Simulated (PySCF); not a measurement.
Species: C3H6SiTe.
Bonds: C1–C2 (triple), C2–Si3, Si3–C4, C4–Te5. Hydrogens: H6 on C1; H7, H8 on Si3; H9, H10 on C4; H11 on Te5.

Computed with PySCF 2.14.0, PBE0-D3(BJ)/def2-SVP geometry optimisation, gas phase, def2 core potentials past Kr.

(1) What internal coordinates does the optimisation give?

Results:

(1) 
| bond | length (Å) | order |
| --- | --- | --- |
| C1≡C2 | 1.217 | triple |
| C2–Si3 | 1.838 | single |
| Si3–C4 | 1.878 | single |
| C4–Te5 | 2.166 | single |
| C1–H6 | 1.076 | single |
| Si3–H7, Si3–H8 | 1.493 | single |
| C4–H9, C4–H10 | 1.101 | single |
| Te5–H11 | 1.665 | single |

Bonds in one row agree within 0.01 Å and their mean is given. Orders are formal, as drawn. A selection of angles:
| angle | degrees |
| --- | --- |
| C2–C1–H6 | 179.9 |
| C1–C2–Si3 | 179.5 |
| C2–Si3–C4 | 109.8 |
| C2–Si3–H7 | 109.2 |
| C2–Si3–H8 | 108.0 |
| C4–Si3–H7 | 110.2 |
| H7–Si3–H8 | 109.5 |
| Si3–C4–Te5 | 113.2 |
| Si3–C4–H9 | 111.9 |
| Si3–C4–H10 | 109.4 |
| Te5–C4–H9 | 109.0 |
| Te5–C4–H10 | 105.0 |
| H9–C4–H10 | 108.0 |
| C4–Te5–H11 | 93.0 |

Dihedral angles: C2–Si3–C4–Te5 -60° (synclinal). The mirror-image conformer, all signs reversed, is as good.

Of the pairs four or more bonds apart, C2···H11 is among the closest relative to their van der Waals radii: 2.90 Å, 100 % of the sum of Bondi's values. Si3 (SiH2 silicon) is tetrahedral (angles from 108.0° to 110.2°). The 2 C–Si bonds span 1.838 Å (C2–Si3, drawn single) to 1.878 Å (Si3–C4, drawn single), a spread of 0.040 Å.

Point group: C1 (no symmetry element, even within 0.4 Å). PBE0-D3(BJ)/def2-SVP frequencies: not computed here. The numbers are those of one conformer (C2–Si3–C4–Te5 -60°, Si3–C4–Te5–H 48°).

The run took 40 s wall on one thread, Arm Neoverse V2 (aarch64) (shared host), and the process peaked at 0.49 GiB of memory. This is the geometry optimisation.
